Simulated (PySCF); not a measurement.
Geometries of 3 isomers of C3H10BN, from PySCF, PBE0-D3(BJ)/def2-SVP geometry optimisation, gas phase. One conformer each, no zero-point energy, no frequencies.

Question: Which isomer lies lowest at this level?
A.
```xyz
15
angstrom
C      2.119   -0.993    0.019
C      1.765    0.226   -0.414
B      0.309    0.846   -0.572
N     -0.766   -0.271   -0.105
C     -2.167    0.150   -0.163
H      3.163   -1.319    0.091
H      1.388   -1.754    0.329
H      2.595    0.891   -0.695
H      0.118    1.816    0.161
H      0.019    1.117   -1.736
H     -0.615   -1.099   -0.685
H     -0.514   -0.555    0.845
H     -2.848   -0.649    0.165
H     -2.404    0.439   -1.195
H     -2.295    1.034    0.474
```
B.
```xyz
15
angstrom
B     -2.068   -0.175    0.105
N     -0.691    0.633   -0.229
C      0.475   -0.202   -0.469
C      1.286   -0.649    0.693
C      1.855    0.347   -0.282
H     -2.917    0.698    0.254
H     -2.276   -0.885   -0.872
H     -1.847   -0.812    1.127
H     -0.863    1.219   -1.048
H     -0.507    1.278    0.542
H      0.285   -0.913   -1.276
H      1.662   -1.674    0.691
H      0.986   -0.288    1.682
H      2.636    0.025   -0.976
H      1.956    1.385    0.050
```
C.
```xyz
15
angstrom
B      2.270   -0.237   -0.236
N      0.922   -0.204   -0.561
C     -0.197    0.083    0.319
C     -0.931    1.343   -0.128
C     -1.135   -1.114    0.415
H      2.605   -0.007    0.905
H      3.076   -0.495   -1.101
H      0.639   -0.396   -1.518
H      0.240    0.267    1.314
H     -1.762    1.580    0.554
H     -1.354    1.212   -1.138
H     -0.247    2.204   -0.156
H     -1.574   -1.348   -0.569
H     -1.965   -0.911    1.109
H     -0.597   -2.006    0.768
```

Answer: C. That is `BNC(C)C`, 33.6 kcal/mol below the next.

| SMILES | atoms numbered as above | E (Eh) | relative (kcal/mol) | relative (kJ/mol) | dipole (D) |
| --- | --- | --- | --- | --- | --- |
| BNC(C)C | [BH2:1][NH:2][CH:3]([CH3:4])[CH3:5] | -199.58882 | 0.0 | 0.0 | 2.25 |
| C=C[BH2-][NH2+]C | [CH2:1]=[CH:2][BH2-:3][NH2+:4][CH3:5] | -199.53522 | 33.6 | 140.7 | 4.94 |
| [BH3-][NH2+]C1CC1 | [BH3-:1][NH2+:2][CH:3]1[CH2:4][CH2:5]1 | -199.52134 | 42.3 | 177.2 | 5.66 |

As drawn, the highest has a three-membered ring, which the lowest lacks.

Timing: 3 timed runs behind this (PBE0-D3(BJ)/def2-SVP geometry optimisation; inputs of 15 atoms) needed 33 to 48 s of wall time each, on one thread of Arm Neoverse N1 or Arm Neoverse V2. The hosts were shared, so the times are rough.
